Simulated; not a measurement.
Computed with an electronic-structure code on PBE0-D4/def2-TZVP structures; ΔE is electronic, products minus reactants. CBS: MP2 limit from def2 TZ/QZ plus the TZ coupled-cluster correction, frozen cores. This one scheme is used for every species. Functionals use def2-TZVPP.

`C[Si](C)(F)[AlH2]` + H–F → `C[Si](C)(F)F` + `[AlH3]`  (cleavage of the Si–Al bond)

Is it downhill or uphill in electronic energy at CCSD(T)/CBS, and by how much? (An estimate is asked.)

The calculation gave: Downhill: ΔE = -177.9 kJ/mol.

What do these levels give: r2SCAN0-D4, RPA@PBE/def2-TZVPP, MP2/def2-SVP, HF/def2-QZVPP, HF/CBS(def2), MP2/CBS(def2)? (An estimate is asked.)

The program gave: r2SCAN0-D4 -184.6, RPA@PBE/def2-TZVPP -178.8, MP2/def2-SVP -185.0, HF/def2-QZVPP -212.8, HF/CBS(def2) -213.1, MP2/CBS(def2) -182.7 kJ/mol.

Largest T1 diagnostic among the species: 0.011.

From BLYP to BHLYP (50 % exact exchange), in def2-TZVPP and without D4, ΔE moves by −16.2 kJ/mol. The D4 term adds +5.8 kJ/mol with B3LYP and +3.5 kJ/mol with PBE0; it sums over pairs of atoms, weighted by their polarisabilities, and B3LYP, whose exchange is more repulsive, gets the larger term.

B3LYP here is the variant with VWN-RPA as its local correlation; programs differ in this.

Wall-clock times of runs on species here (2 to 13 atoms): PBE0-D4/def2-TZVPP single point (4 runs), 0.15 to 6.5 s each; CCSD(T)/def2-TZVPP single point (4 runs), 0.25 s to 6.5 min each. They ran on 2 to 4 threads of Arm Neoverse N1 or Arm Neoverse V2 (where recorded). Some hosts were shared, so the times are rough. The program was a development build.
